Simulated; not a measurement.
Reactions of `CSC[SiH2]O`.

Program: an electronic-structure code. Geometries: PBE0-D4/def2-TZVP. ΔE: electronic, gas phase. CCSD(T)/CBS adds triple-zeta CCSD(T) − MP2 to the extrapolated MP2 energy (def2 sets, frozen cores). This one scheme is used for every species. def2 core potentials past Kr. For Sn outer-core shells are correlated without core-valence functions, which leaves a few kJ/mol of doubt a bond. Each species was taken in one conformer, which may not be the lowest.

(1) Order these by ΔE at CCSD(T)/CBS, lowest first. (An estimate is asked.)
A. `CSC[SiH2]O` + `NBF` → `CSCB(N)F` + `O[SiH3]`
B. `CSC[SiH2]O` + `O[Si](O)(O)CF` → `O[SiH2]C[Si](O)(O)O` + `CSCF`
C. `CSC[SiH2]O` + `N[Si](O)(Cl)Cl` → `O[SiH2]N[Si](O)(Cl)Cl` + `CSC`
D. `CSC[SiH2]O` + `[OH][SnH2][OH]` → `C[O][SnH2][OH]` + `O[SiH2]CS`
E. `CSC[SiH2]O` + NH₃ → `NC[SiH2]O` + CH₃SH
F. `CSC[SiH2]O` + `C=C(F)F` → `C=C(F)[SiH2]O` + `CSCF`
G. `CSC[SiH2]O` + `C[SiH3]` → `C[SiH2][SiH2]O` + `CSC`

Largest T1 diagnostic: 0.014, for `[OH][SnH2][OH]`.

## Answers

(1) C (-74.1 kJ/mol), B (-57.1 kJ/mol), A (0.0 kJ/mol), G (+16.3 kJ/mol), F (+26.8 kJ/mol), E (+50.3 kJ/mol), D (+61.0 kJ/mol).

Wall times of runs on species here: PBE0-D4/def2-TZVP vibrational analysis (13 runs), 7.5 s to 3.4 min each. They ran on 2 to 4 threads of various AMD EPYC, Arm Neoverse and Intel Xeon processors (where recorded). Some shared hosts; development build.
